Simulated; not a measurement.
Reactions of C$_{2}$HAlClF (`C#[C][Al]([F])[Cl]`).

Isolated molecules relaxed with PBE0-D4/def2-TZVP; ΔE leaves out vibrations. CBS: MP2 limit from def2 TZ/QZ plus the TZ coupled-cluster correction, frozen cores. This one scheme is used for every species. DFT in def2-TZVPP. For Br, Ge, Se outer-core shells are correlated without core-valence functions, which leaves a few kJ/mol of doubt a bond. Scalar relativity is left out up to krypton. Each species was taken in one conformer, which may not be the lowest.

```csv
reaction,CCSD(T)/CBS(def2) (eV)
`C#[C][Al]([F])[Cl]` + H₂S → `[F][Al]([SH])[Cl]` + `C#C`,-0.52
`C#[C][Al]([F])[Cl]` + `C[Se][GeH2][OH]` → `C[Se][Al]([F])[Cl]` + `C#[C][GeH2][OH]`,-0.04
`C#[C][Al]([F])[Cl]` + `[OH][Al]([OH])[Br]` → `[F][Al]([Cl])[Br]` + `C#[C][Al]([OH])[OH]`,0.04
`C#[C][Al]([F])[Cl]` + `C=CCC` → `C=C[CH2][Al]([F])[Cl]` + `C#CC`,0.38
`C#[C][Al]([F])[Cl]` + `C[SiH](C)C` → `C[Si](C)(C)[Al]([F])[Cl]` + `C#C`,0.59
`C#[C][Al]([F])[Cl]` + `O[Si](O)(O)O` → `O[Si](O)(O)[O][Al]([F])[Cl]` + `C#C`,?
`C#[C][Al]([F])[Cl]` + `BB(C)F` → `C#[C][Al]([F])[F]` + `BB(C)Cl`,0.12
`C#[C][Al]([F])[Cl]` + `N#CB(Cl)Cl` → `C#[C][Al]([Cl])[Cl]` + `N#CB(F)Cl`,?
`C#[C][Al]([F])[Cl]` + `[CH3][Al]1[CH]=[CH]1` → `C#[C][Al]([CH3])[F]` + `[Cl][Al]1[CH]=[CH]1`,0.07
`C#[C][Al]([F])[Cl]` + HCl → `[F][Al]([Cl])[Cl]` + `C#C`,?
```

Question: Fill in the missing values. (Estimate.)

Answer: Computed: `C#[C][Al]([F])[Cl]` + `O[Si](O)(O)O` → `O[Si](O)(O)[O][Al]([F])[Cl]` + `C#C`: -0.98 eV; `C#[C][Al]([F])[Cl]` + `N#CB(Cl)Cl` → `C#[C][Al]([Cl])[Cl]` + `N#CB(F)Cl`: -0.31 eV; `C#[C][Al]([F])[Cl]` + HCl → `[F][Al]([Cl])[Cl]` + `C#C`: -0.96 eV.

Largest T1 diagnostic: 0.014, for `N#CB(F)Cl`.

Wall times of runs on species here (2 to 16 atoms): PBE0-D4/def2-TZVPP single point (28 runs), 0.2 to 15 s each on 2 to 4 threads, plus one NVIDIA H100 GPU for one of the runs; PBE0-D4/def2-TZVP vibrational analysis (27 runs), 1.5 s to 4.1 min each on 2 to 4 threads, plus one NVIDIA H100 GPU for 2 of the runs. They ran on various AMD EPYC, Arm Neoverse and Intel Xeon processors (where recorded). Some hosts and some GPUs were shared with other jobs. The program was a development build.
